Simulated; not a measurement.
CBCl2F3 (`FC(F)(F)B(Cl)Cl`). The species carries charge 0 and has multiplicity 1. Geometry: relaxed with PBE0-D4/def2-TZVP.

```xyz
7

F     0.834    1.393    0.577
C     0.678    0.109    0.215
F     1.532   -0.133   -0.792
F     1.063   -0.644    1.249
B    -0.847   -0.160   -0.250
Cl   -1.433    0.713   -1.617
Cl   -1.827   -1.279    0.617
```

(1) What is the dipole moment at r2SCAN/def2-TZVPP? (Estimate.)

(2) And with PBE, B3LYP, ωB97M-V? (Best estimate.)

(3) Give the Mulliken charges with r2SCAN, PBE, B3LYP in def2-TZVPP. (An estimate is asked.)

## Answers

(1) Computed: 1.49 D, with components (-1.41, -0.32, -0.36) D in this frame, pointing from negative to positive charge.

(2) The calculation gave: PBE 1.46 D, B3LYP 1.58 D, ωB97M-V 1.58 D.

(3) The calculation gave: 
```csv
atom,r2SCAN,PBE,B3LYP
F1,-0.17,-0.13,-0.18
C2,0.45,0.39,0.51
F3,-0.17,-0.13,-0.18
F4,-0.17,-0.13,-0.17
B5,0.16,0.08,0.12
Cl6,-0.05,-0.04,-0.06
Cl7,-0.05,-0.04,-0.05
```

B3LYP here is the variant with VWN-RPA as its local correlation; programs differ in this.

Wall times of runs on this molecule (7 atoms): PBE0-D4/def2-TZVPP single point, 3.7 s; B97M-V/def2-TZVPP single point, 10 s; PBE0-D4/def2-TZVP relaxation, 32 s; PBE0-D4/def2-TZVP vibrational analysis, 2.5 min. They ran on 4 threads of Arm Neoverse V1. The hosts were shared, and the program was a development build.
